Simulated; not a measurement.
A set of 12 reactions (ligand exchange), with CCSD(T)/CBS values in kJ/mol:

| reaction | ΔE |
| --- | --- |
| `[NH2][In]([SH])[Br]` + H₂S → `[SH][In]([SH])[Br]` + NH₃ | -78.7 |
| `O[BH][GaH2]` + H₂S → `OBS` + `[GaH3]` | -92.2 |
| `C#C[SiH](O)F` + HCl → `C#C[SiH](F)Cl` + H₂O | 10.5 |
| `F[SiH]([AlH2])[AlH][Cl]` + `NC[SiH2]N` → `NC[SiH2][NH][AlH2]` + `F[SiH2][AlH][Cl]` | -84.2 |
| `C[O][Ga]([OH])[Br]` + HCl → `[OH][Ga]([Cl])[Br]` + CH₃OH | -56.7 |
| `C=[CH][AlH][CH2][SiH3]` + HBr → `[SiH3][CH2][AlH][Br]` + `C=C` | -165.6 |
| `[SiH3][O][GeH2][SiH3]` + `OBF` → `FBO[SiH3]` + `[OH][GeH2][SiH3]` | 19.5 |
| `[SiH3]C[SiH2]Cl` + H₂Te → `[SiH3]C[SiH2][TeH]` + HCl | 33.9 |
| `[NH2][GaH][O][SiH2]O` + `N[SiH](O)F` → `O[SiH2]N[SiH](O)F` + `[NH2][GaH][OH]` | 60.9 |
| `FBC(F)Cl` + `OC(F)(F)F` → `FBOC(F)(F)F` + `FCCl` | -132.0 |
| `CB[SiH2]S` + `C[SiH2]N` → `CBN[SiH2]C` + `[SiH3]S` | -154.0 |
| `BC(F)([SiH3])[SiH3]` + `[OH][Cd][Cl]` → `[SiH3][O][Cd][Cl]` + `BC(F)[SiH3]` | -96.4 |

Calculated with an electronic-structure code (gas phase, PBE0-D4/def2-TZVP geometries, no zero-point term in ΔE). CBS: MP2 limit from def2 TZ/QZ plus the TZ coupled-cluster correction, frozen cores. This one scheme is used for every species. Functionals use def2-TZVPP. Elements past krypton have def2 core potentials. For Br, Cd, Ga, Ge, In, Te outer-core shells are correlated without core-valence functions, which leaves a few kJ/mol of doubt a bond. Scalar relativity is left out up to krypton. Each species was taken in one conformer, which may not be the lowest. Close contacts that the SMILES don't draw, and that count in the energies: Cl···Al 2.51 Å in `F[SiH]([AlH2])[AlH][Cl]`.

Task: Give the mean, mean absolute and largest difference (level minus CCSD(T)/CBS, kJ/mol) for: r2SCAN-D4, PBE0-D4, ωB97M-V, B2PLYP, PBE, HF/def2-TZVPP, MP2/def2-TZVPP, SCS-MP2/def2-TZVPP, CCSD(T)/def2-TZVPP, HF/def2-QZVPP, MP2/def2-QZVPP, SCS-MP2/def2-QZVPP, HF/CBS(def2), MP2/CBS(def2). (Estimate.)

Result: The calculation gave: 
```json
{"level": "r2SCAN-D4", "mean": "0.6", "mean absolute": "4.0", "largest": "10.7"}
{"level": "PBE0-D4", "mean": "1.4", "mean absolute": "5.9", "largest": "22.6"}
{"level": "ωB97M-V", "mean": "0.3", "mean absolute": "3.1", "largest": "8.3"}
{"level": "B2PLYP", "mean": "-1.1", "mean absolute": "4.1", "largest": "10.6"}
{"level": "PBE", "mean": "3.6", "mean absolute": "7.5", "largest": "26.2"}
{"level": "HF/def2-TZVPP", "mean": "-7.9", "mean absolute": "15.2", "largest": "-37.4"}
{"level": "MP2/def2-TZVPP", "mean": "-2.3", "mean absolute": "3.4", "largest": "-9.0"}
{"level": "SCS-MP2/def2-TZVPP", "mean": "-2.0", "mean absolute": "5.1", "largest": "-15.5"}
{"level": "CCSD(T)/def2-TZVPP", "mean": "0.8", "mean absolute": "2.8", "largest": "5.5"}
{"level": "HF/def2-QZVPP", "mean": "-8.0", "mean absolute": "15.4", "largest": "-37.8"}
{"level": "MP2/def2-QZVPP", "mean": "-2.7", "mean absolute": "3.1", "largest": "-8.0"}
{"level": "SCS-MP2/def2-QZVPP", "mean": "-2.6", "mean absolute": "4.1", "largest": "-15.2"}
{"level": "HF/CBS(def2)", "mean": "-8.0", "mean absolute": "15.4", "largest": "-38.0"}
{"level": "MP2/CBS(def2)", "mean": "-3.0", "mean absolute": "3.1", "largest": "-7.0"}
```

The largest T1 diagnostic in the set is 0.015, for `[OH][Cd][Cl]` (customary mark 0.02).

CCSD(T)/CBS is a level of theory with its own doubt, and the functionals carry their triple-zeta basis error, so these figures describe this set and don't rank the functionals.

Wall times of runs on species here (2 to 15 atoms): PBE0-D4/def2-TZVPP single point (45 runs), 0.2 to 14 s each on 2 to 4 threads, plus one NVIDIA H100 GPU for one of the runs; B97M-V/def2-TZVPP single point (36 runs), 0.55 to 21 s each on 2 to 4 threads; wB97M-V/def2-TZVPP single point (45 runs), 0.55 to 27 s each on 2 to 4 threads, plus one NVIDIA H100 GPU for one of the runs; MP2/def2-QZVPP single point (33 runs), 4.2 to 64 s each on 2 to 4 threads, plus one NVIDIA H100 GPU for 2 of the runs; PBE0-D4/def2-TZVP relaxation (44 runs), 0.6 s to 3.1 min each on 2 to 4 threads, plus one NVIDIA H100 GPU for 2 of the runs; PBE0-D4/def2-TZVP vibrational analysis (36 runs), 0.8 s to 9.2 min each on 2 to 4 threads, plus one NVIDIA H100 GPU for one of the runs. They ran on various AMD EPYC, Arm Neoverse and Intel Xeon processors (where recorded). Some hosts and some GPUs were shared, so the times are rough. The program was a development build.
